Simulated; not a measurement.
All-electron atom: Ar3+ in [Ne] 3s2 3p2.5 4s0.5 (fractional occupations, a model configuration). Method: scalar-relativistic Kohn-Sham, PBE, spin-unpolarised, spherical densities, finite nucleus; Fermi nuclear charge, rms radius 3.4274 fm; computed with a radial shooting solver on a logarithmic mesh with Libxc functionals.

Unscreened Slater integrals over Kohn-Sham orbitals (hartree).

\begin{tabular}{lr}
integral & value \\ \hline
F0(4s,4s) & 0.29142 \\
F0(4s,3p) & 0.36307 \\
G1(4s,3p) & 0.034019 \\
F0(4s,3s) & 0.36691 \\
G0(4s,3s) & 0.024068 \\
F0(4s,2p) & 0.40786 \\
G1(4s,2p) & 0.014319 \\
F0(3p,3p) & 0.65619 \\
F2(3p,3p) & 0.33439 \\
F0(3p,3s) & 0.67908 \\
G1(3p,3s) & 0.45485 \\
F0(3p,2p) & 0.88668 \\
F2(3p,2p) & 0.16918 \\
G0(3p,2p) & 0.068597 \\
G2(3p,2p) & 0.069803 \\
F0(3s,3s) & 0.70486 \\
F0(3s,2p) & 0.93249 \\
G1(3s,2p) & 0.076091 \\
F0(2p,2p) & 2.4411 \\
F2(2p,2p) & 1.1364 \\
\end{tabular}

Derived for the open shells (J is the average intra-shell exchange parameter used in DFT+U). 3p: J = F2/5 = 0.06688 hartree.

Cost: the calculation behind this took 0.09 s on one thread (processor not recorded).
